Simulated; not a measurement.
Reactions of `SC[SiH2][SbH2]`.

Calculated with an electronic-structure code (gas phase, PBE0-D4/def2-TZVP geometries, no zero-point term in ΔE). CBS: MP2 limit from def2 TZ/QZ plus the TZ coupled-cluster correction, frozen cores. This one scheme is used for every species. Functionals use def2-TZVPP. B3LYP here is the variant with VWN-RPA as its local correlation; programs differ in this. def2 core potentials past Kr. For Ge, Sb outer-core shells are correlated without core-valence functions, which leaves a few kJ/mol of doubt a bond. Scalar relativity is left out up to krypton. Each species was taken in one conformer, which may not be the lowest.

```tsv
reaction	B3LYP-D4 (eV)	MP2/CBS(def2) (eV)	PBE-D4 (eV)	PBE0-D4 (eV)
`SC[SiH2][SbH2]` + `[NH2][AlH2]` → `[AlH2][NH]CS` + `[SiH3][SbH2]`	0.64	0.80	0.65	0.67
`SC[SiH2][SbH2]` + `C=C=N` → `C=C=[N][SbH2]` + `[SiH3]CS`	0.29	0.33	0.42	0.44
`SC[SiH2][SbH2]` + `[SH][GeH3]` → `SC[S][GeH3]` + `[SiH3][SbH2]`	0.51	0.53	0.51	0.54
`SC[SiH2][SbH2]` + `C=NCO` → `C=NC[O][SbH2]` + `[SiH3]CS`	0.33	0.41	0.45	0.51
`SC[SiH2][SbH2]` + `BBCl` → `B[SiH2]CS` + `Cl[BH][SbH2]`	0.54	0.51	0.52	0.52
`SC[SiH2][SbH2]` + H₂S → `SC[SiH2]S` + `[SbH3]`	-0.27	-0.22	-0.23	-0.24
`SC[SiH2][SbH2]` + `C=N` → `C=[N][SbH2]` + `[SiH3]CS`	0.56	0.63	0.65	0.70
`SC[SiH2][SbH2]` + H₂O → `[OH][SbH2]` + `[SiH3]CS`	0.43	0.58	0.55	0.60
```

(1) Give the CCSD(T)/CBS values in the same order. (Estimate.)

Largest T1 diagnostic: 0.015, for `C=C=[N][SbH2]`.

## Answers

(1) Computed: 0.73, 0.35, 0.53, 0.38, 0.48, -0.23, 0.63, 0.52 eV.

Wall-clock times of runs on species here (3 to 11 atoms): PBE-D4/def2-TZVPP single point (21 runs), 0.2 to 5 s each; B3LYP-D4/def2-TZVPP single point (21 runs), 0.25 to 9 s each; PBE0-D4/def2-TZVP relaxation (21 runs), 0.6 to 78 s each; PBE0-D4/def2-TZVP vibrational analysis (18 runs), 0.8 s to 3.8 min each. They ran on 2 to 4 threads of various AMD EPYC, Arm Neoverse and Intel Xeon processors (where recorded). Some hosts were shared, so the times are rough. The program was a development build.
